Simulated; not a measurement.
Species: Sg+. Configuration: [Rn] 5f14 6d3 7s2 (the NIST ground configuration). Calculated with a radial shooting solver on a logarithmic mesh with Libxc functionals: Dirac Kohn-Sham, PBE, spin-unpolarised, spherical densities, finite nucleus; open shells fill j = l - 1/2 first; Fermi nuclear charge, rms radius 5.97 fm (estimated from 0.836 A^(1/3) + 0.57 fm).

Unscreened Slater integrals over Kohn-Sham orbitals (hartree). Large and small components are both included. Empty in this configuration: 6d5/2.

| integral | value |
|---|---|
| F0(6d3/2,6d3/2) | 0.43262 |
| F2(6d3/2,6d3/2) | 0.22581 |
| F0(6d3/2,7s1/2) | 0.35790 |
| G2(6d3/2,7s1/2) | 0.13028 |
| F0(6d3/2,5f7/2) | 0.54669 |
| F2(6d3/2,5f7/2) | 0.16216 |
| G3(6d3/2,5f7/2) | 0.057869 |
| G5(6d3/2,5f7/2) | 0.044750 |
| F0(6d3/2,5f5/2) | 0.54845 |
| F2(6d3/2,5f5/2) | 0.15790 |
| G1(6d3/2,5f5/2) | 0.065506 |
| G3(6d3/2,5f5/2) | 0.053701 |
| F0(6d3/2,6d5/2) | 0.41664 |
| F2(6d3/2,6d5/2) | 0.21631 |
| G2(6d3/2,6d5/2) | 0.21540 |
| G4(6d3/2,6d5/2) | 0.14200 |
| F0(7s1/2,7s1/2) | 0.32024 |
| F0(7s1/2,5f7/2) | 0.40760 |
| G3(7s1/2,5f7/2) | 0.018769 |
| F0(7s1/2,5f5/2) | 0.40844 |
| G3(7s1/2,5f5/2) | 0.017940 |
| F0(7s1/2,6d5/2) | 0.34991 |
| G2(7s1/2,6d5/2) | 0.14175 |
| F0(5f7/2,5f7/2) | 1.0342 |
| F2(5f7/2,5f7/2) | 0.51946 |
| F4(5f7/2,5f7/2) | 0.34257 |
| F6(5f7/2,5f7/2) | 0.25301 |
| F0(5f7/2,5f5/2) | 1.0481 |
| F2(5f7/2,5f5/2) | 0.52650 |
| F4(5f7/2,5f5/2) | 0.34738 |
| G2(5f7/2,5f5/2) | 0.52526 |
| G4(5f7/2,5f5/2) | 0.34670 |
| G6(5f7/2,5f5/2) | 0.25616 |
| F0(5f7/2,6d5/2) | 0.51317 |
| F2(5f7/2,6d5/2) | 0.14121 |
| F4(5f7/2,6d5/2) | 0.068798 |
| G1(5f7/2,6d5/2) | 0.056350 |
| G3(5f7/2,6d5/2) | 0.046468 |
| G5(5f7/2,6d5/2) | 0.036231 |
| F0(5f5/2,5f5/2) | 1.0627 |
| F2(5f5/2,5f5/2) | 0.53434 |
| F4(5f5/2,5f5/2) | 0.35286 |
| F0(5f5/2,6d5/2) | 0.51463 |
| F2(5f5/2,6d5/2) | 0.13726 |
| F4(5f5/2,6d5/2) | 0.065829 |
| G1(5f5/2,6d5/2) | 0.050916 |
| G3(5f5/2,6d5/2) | 0.042985 |
| G5(5f5/2,6d5/2) | 0.033777 |
| F0(6d5/2,6d5/2) | 0.40246 |
| F2(6d5/2,6d5/2) | 0.20933 |
| F4(6d5/2,6d5/2) | 0.13775 |

Time and hardware: the run behind this needed 0.21 s of wall time on one thread (processor not recorded).
